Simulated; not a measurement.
Cost against result

The pair of H2 (SMILES [H][H], atoms 1–2) and CF4 (SMILES FC(F)(F)F, atoms 3–7), both closed shells, in one local arrangement (a lower one may exist), relaxed at PBE0-D4/def2-TZVP:

```
7
angstrom
H 0.3641 -0.1694 -2.5288
H -0.3469 -0.3948 -2.5048
F 0.4447 -1.0953 0.7300
C -0.0034 0.1127 1.0063
F -0.0211 0.2862 2.3130
F 0.7870 1.0118 0.4551
F -1.2245 0.2487 0.5292
```

Interaction energies are counterpoise-corrected; the time is that of the whole pair.

Basis: as named in each row; cores frozen in the correlated methods. B3LYP uses VWN-RPA correlation. Extrapolation: Hartree–Fock as exp(−7.88 √X), correlation as X^−2.97.

Times are rough, for one single point on 4 threads of a shared host (AMD EPYC 9R45).

The estimate by CCSD(T) at an estimated basis limit (MP2 extrapolated from triple and quadruple zeta, plus CCSD(T) − MP2 in triple zeta) is -0.014 eV.

| method | basis | time (s) | interaction energy (eV) | method less estimate |
| --- | --- | --- | --- | --- |
| HF | STO-3G | under 1 | 0.002 | 0.016 |
| PBE-D4 | STO-3G | under 1 | -0.013 | 0.001 |
| SPW92 | def2-SVP | under 1 | -0.017 | -0.002 |
| PBE-D4 | def2-SVP | under 1 | -0.017 | -0.003 |
| B3LYP-D4 | 6-31G | under 1 | -0.009 | 0.005 |
| PBE0-D4 | def2-SVP | under 1 | -0.014 | 0.000 |
| revPBE-D4 | def2-TZVPPD | under 1 | -0.015 | -0.001 |
| PBE-D4 | def2-TZVPPD | under 1 | -0.020 | -0.006 |
| BLYP-D4 | def2-TZVPPD | under 1 | -0.004 | 0.010 |
| wB97M-V | def2-SVP | under 1 | -0.011 | 0.003 |
| PBE0-D4 | def2-TZVPPD | under 1 | -0.017 | -0.002 |
| B3LYP-D4 | def2-TZVPPD | under 1 | -0.009 | 0.005 |
| HSE06-D4 | def2-TZVPPD | under 1 | -0.017 | -0.003 |
| r2SCAN-D4 | def2-TZVPPD | under 1 | -0.011 | 0.004 |
| CCSD(T) | def2-SVP | 1 | 0.001 | 0.015 |
| wB97X-V | def2-TZVPPD | 2 | -0.017 | -0.003 |
| B2PLYP | def2-TZVPPD | 2 | -0.001 | 0.014 |
| wB97M-V | def2-TZVPPD | 2 | -0.015 | 0.000 |
| B97M-V | def2-TZVPPD | 2 | -0.014 | 0.001 |
| MP2 | def2-QZVPPD | 4 | -0.011 | 0.003 |
| CCSD(T) | def2-TZVPPD | 45 | -0.012 | 0.002 |

T1 diagnostic: at most 0.012.
